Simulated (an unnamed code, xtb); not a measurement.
**Redistribution: C2H5F + C3H6FI → CH2FI + C4H9F**

Gas-phase species: C2H5F `CCF`, singlet; C3H6FI `CC(I)CF`, singlet; CH2FI (fluoroiodomethane) `FCI`, singlet; C4H9F `CC(C)CF`, singlet. The partners trade CH3 for I; both sit on C, so the bond types are kept.

Shapes, held fixed at every level: PBE0-D4/def2-TZVP. Flexible molecules stand in one conformer, not always the lowest. Programs: unnamed code, xtb 6.7.1. Electronic energies: no zero-point or thermal term.

```tsv
level	kind	ΔE (kJ/mol)	less CCSD(T)/def2-TZVPP
GFN2-xTB	semi-empirical	+10.7	-9.2
HF/def2-TZVPP	Hartree–Fock	+21.2	+1.3
PBE-D4/def2-TZVPP	GGA	+14.9	-5.0
r2SCAN-D4/def2-TZVPP	meta-GGA	+16.3	-3.6
B3LYP-D4/def2-TZVPP	global hybrid	+17.9	-2.0
PBE0-D4/def2-TZVPP	global hybrid	+17.3	-2.6
wB97X-V/def2-TZVPP	range-separated hybrid	+17.3	-2.6
MP2/def2-TZVPP	perturbation theory	+23.1	+3.2
CCSD(T)/def2-TZVPP	coupled cluster or CI	+19.9	0.0
```

The highest level, CCSD(T)/def2-TZVPP, gives ΔE = +19.9 kJ/mol; the levels span +10.7 to +23.1. The column of differences is taken from that level and isn't an error. No measured value is set beside it here. For atoms past krypton def2 sets carry core potentials with scalar relativity. Outer-core shells of I are correlated, in sets that cover them unevenly.

The unnamed code was a development build.
